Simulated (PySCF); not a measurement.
Vertical excitations of a molecule C2H4N2OSi from PySCF with TDDFT-PBE/def2-SVPD, as energy in eV (oscillator strength): 4.36 (0.000), 5.27 (0.129), 5.75 (0.000), 5.78 (0.003), 5.82 (0.128), 6.18 (0.001), 6.39 (0.027), 6.63 (0.013), 6.69 (0.000), 6.79 (0.001). Lowest triplet (TDA): 3.74 eV. Geometry: PBE-D3(BJ)/def2-SVP. Other conformers were not sampled.

Question: Which molecule gave these data?
A) C1=NC=N[SiH2]O1
B) O[SiH]1N=CC=N1
C) N#C/N=C/O[SiH3]
D) N#C/C=N/[SiH2]O

Answer: C, N#C/N=C/O[SiH3]
